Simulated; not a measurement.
input.yaml

```yaml
crystal:
  periodic: [false, false, false]
  atoms:
    - { symbol: Zn, position_ang: [0.0524, 0.1017, -0.0015] }
    - { symbol: H, position_ang: [0.5842, -0.1486, 1.9314] }
    - { symbol: C, position_ang: [0.0922, -1.1444, -1.5918] }
    - { symbol: H, position_ang: [0.0137, 0.6138, 2.1611] }
    - { symbol: S, position_ang: [-1.0319, 1.9494, 1.5646] }
    - { symbol: H, position_ang: [-0.8869, -1.5983, -1.696] }
    - { symbol: H, position_ang: [0.3283, -0.6087, -2.5022] }
    - { symbol: H, position_ang: [0.8294, -1.9216, -1.4372] }
    - { symbol: H, position_ang: [0.0186, 2.7567, 1.5715] }
basis:
  gaussian: { orbitals: def2-SVP }
hamiltonian:
  xc: b3lyp
  dispersion: d4
relax:
  f_tol: 0.15
  max_steps: 25
  restrain:
    - { distance: [0, 4], at: 3.57, k: 30.0 }
    - { distance: [3, 1], at: 1.92, k: 30.0 }
    - { distance: [0, 1], at: 1.53, k: 30.0 }
    - { distance: [3, 4], at: 1.36, k: 30.0 }
output:
  orbitals: {}
```

Run as:

```bash
$ dft run input.yaml --threads 2 --pin off --max-ram 3072MiB --backend cpu --events-out ev --progress --plain --runs-dir out
```

Hardware: 2 threads of AMD EPYC 9R45 96-Core Processor (Zen 5), with other jobs on the host.

Task: Roughly how long does this run take, and how much memory?

Result: 9.2 s, with a peak of 0.21 GiB, for 10 ionic steps.
